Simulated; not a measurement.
Values are calculated unless marked as measured or tabulated.
No18+, configuration [Hg] 5f4.

Code: a radial shooting solver on a logarithmic mesh with Libxc functionals. Model: scalar-relativistic Kohn-Sham, BLYP, spin-polarised, spherical densities, finite nucleus; open shells are filled with parallel spins first (spin-orbit coupling, left out, can overturn this in heavy ions); Fermi nuclear charge, rms radius 5.9 fm (estimated from 0.836 A^(1/3) + 0.57 fm).

Energy parts (eV):
| part | energy |
|---|---|
| total | -991579.65 |
| kinetic | 1226116.33 |
| electron-nucleus | -2532185.29 |
| Hartree | 329643.54 |
| exchange-correlation | -15154.23 |

Orbitals (lengths in bohr, moments of r in powers of bohr; <r^-3> diverges for s and p1/2):
| orbital | occ. | eigenvalue (eV) | <r^-3> | <r^4> |
|---|---|---|---|---|
| 1s down | 1 | -150345.8 | - | 1.106e-07 |
| 1s up | 1 | -150345.8 | - | 1.106e-07 |
| 2s up | 1 | -29612.36 | - | 0.00001432 |
| 2s down | 1 | -29612.33 | - | 0.00001432 |
| 2p up | 3 | -23656.00 | 74730 | 0.00001473 |
| 2p down | 3 | -23655.96 | 74730 | 0.00001473 |
| 3s up | 1 | -8006.859 | - | 0.0005035 |
| 3s down | 1 | -8005.834 | - | 0.0005034 |
| 3p up | 3 | -6390.884 | 18900 | 0.0006581 |
| 3p down | 3 | -6389.784 | 18900 | 0.0006580 |
| 3d up | 5 | -5207.179 | 1886 | 0.0005171 |
| 3d down | 5 | -5206.301 | 1886 | 0.0005170 |
| 4s up | 1 | -2439.671 | - | 0.009634 |
| 4s down | 1 | -2439.041 | - | 0.009633 |
| 4p up | 3 | -1913.205 | 5263 | 0.01421 |
| 4p down | 3 | -1912.675 | 5261 | 0.01420 |
| 4d up | 5 | -1461.777 | 489.0 | 0.01731 |
| 4d down | 5 | -1461.168 | 488.9 | 0.01728 |
| 4f up | 7 | -1012.446 | 113.8 | 0.01693 |
| 4f down | 7 | -1011.472 | 113.7 | 0.01688 |
| 5s up | 1 | -855.2396 | - | 0.1455 |
| 5s down | 1 | -852.1982 | - | 0.1446 |
| 5p up | 3 | -681.0424 | 1452 | 0.2362 |
| 5p down | 3 | -677.3174 | 1461 | 0.2351 |
| 5d up | 5 | -518.3441 | 121.5 | 0.3810 |
| 5d down | 5 | -514.2512 | 122.1 | 0.3803 |
| 6s up | 1 | -391.7999 | - | 1.724 |
| 6s down | 1 | -388.3432 | - | 1.748 |
| 5f up | 4 | -360.5521 | 22.24 | 0.7248 |
| 5f down | 0 | -356.3743 | 22.28 | 0.7320 |
| 6p up | 0 | -330.2322 | 458.3 | 2.809 |
| 6p down | 0 | -327.4086 | 451.1 | 2.862 |
| 7s up | 0 | -229.7429 | - | 12.62 |
| 7s down | 0 | -228.6118 | - | 12.83 |

The highest occupied level is 5f up at -360.55 eV. For comparison, the ionisation energy in NIST's Atomic Spectra Database is 394 eV (theoretical). In exact Kohn-Sham theory the highest level is minus the ionisation energy, but local and semilocal functionals leave it too shallow, through self-interaction and a potential that decays too fast; potentials with the right tail come closer. The spin density at the nucleus is -57.8 e/bohr^3 (1s 0.4, 2s -6.5, 3s -42.3, 4s 37.3, 5s -122.0, 6s 75.3). The density falls to 0.001 e/bohr^3 at r = 2.00 bohr.

The run behind this took 0.41 s of wall time on one thread (processor not recorded).
